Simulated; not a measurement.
Two structures of CH$_{8}$ClF$_{3}$OSi$_{2}$, closed shell, reached by relaxing down either side of one saddle point (PBE0-D4/def2-TZVP). Energies are electronic, without zero-point energy. Computed with an electronic-structure code (basis: def2-TZVPP and def2-QZVPP); correlated methods freeze the cores. Extrapolation: Hartree–Fock as exp(−7.88 √X), correlation as X^−2.97. First:

```xyz
16
angstrom
Si -1.1848 0.8335 0.2103
O -0.2271 0.0126 -0.8375
Si 0.7822 0.4563 -2.1025
F -2.6747 0.6995 -0.3036
F -0.8025 2.3654 0.0760
C -1.0065 0.2149 1.9186
H 1.8447 -1.7290 0.7966
Cl 2.7333 -0.8549 1.1419
H 0.0137 -1.5510 -0.3768
F 0.2622 -2.3831 0.0041
H -0.0500 0.9930 -3.2041
H 1.7417 1.4769 -1.6294
H 1.4709 -0.7847 -2.5160
H 0.0268 0.3250 2.2543
H -1.6590 0.7689 2.5962
H -1.2711 -0.8435 1.9718
```

Second:

```xyz
16
angstrom
Si -0.4057 0.6897 0.6755
O 0.5922 -0.0580 -0.6095
Si 0.1400 0.0365 -2.2822
F -1.3932 1.0687 -0.6110
F -0.0246 2.1979 0.9948
C -1.6486 -0.2659 1.6519
H 2.5402 -0.7731 0.9555
Cl 1.2773 0.0156 2.1231
H 1.4796 -0.4744 -0.4073
F 2.8180 -1.0582 0.0697
H 0.1106 1.4387 -2.7253
H 1.2883 -0.6756 -2.8919
H -1.1034 -0.7196 -2.5010
H -1.4667 -1.3361 1.5243
H -1.5432 -0.0496 2.7151
H -2.6610 -0.0367 1.3183
```

(1) Which bonds change from the first to the second?

(2) Give the saddle point's structure and its height above each. (An estimate is asked for; the value comes from the calculation.)

The T1 diagnostic stays at or below 0.012.

## Answers

(1) CH₆F₂OSi₂ ([CH3][Si]([F])([F])[O][SiH3]) + HCl + HF → CH₃ClF₂Si ([CH3][Si]([F])([F])[Cl]) + SiH₄O ([OH][SiH3]) + HF (still joined by a long Si–O bond); bonds formed: Si1–Cl8, O2–H9, H7–F10; bonds broken: H7–Cl8, H9–F10; bonds weakened to dative contacts: Si1–O2.

(2) Computed: 1.030 eV above the first and 0.199 eV above the second (CCSD(T) at an estimated basis limit (MP2 extrapolated from triple and quadruple zeta, plus CCSD(T) − MP2 in triple zeta)).
```
16
angstrom
Si -0.4985 0.7285 0.5534
O 0.5199 -0.0190 -0.6283
Si 0.1977 0.0494 -2.3189
F -1.5478 1.1655 -0.6120
F 0.0153 2.1634 0.9636
C -1.5478 -0.3001 1.6563
H 2.2465 -0.7293 1.0576
Cl 1.4313 -0.0164 2.2141
H 1.4666 -0.5353 -0.3634
F 2.4961 -1.0830 0.0435
H 0.1708 1.4574 -2.7510
H 1.3665 -0.6668 -2.8743
H -1.0548 -0.6767 -2.5953
H -1.2214 -1.3401 1.6270
H -1.4505 0.0373 2.6885
H -2.5900 -0.2349 1.3392
```

Labels in which every atom is bracketed show which atoms are joined, not bond orders.

For scale, one of the runs: CCSD(T)/def2-TZVPP, 393 basis functions, launched by `dft run in.yaml --threads 4 --pin off --events-out ev --progress --plain --max-ram 66560MiB --backend cuda --devices 0, --max-vram 37GiB`. Hardware: 4 CPU threads of an AMD EPYC 7R13 and a share of one NVIDIA H100, shared host. Wall time 42 s; peak host memory 1.7 GiB.
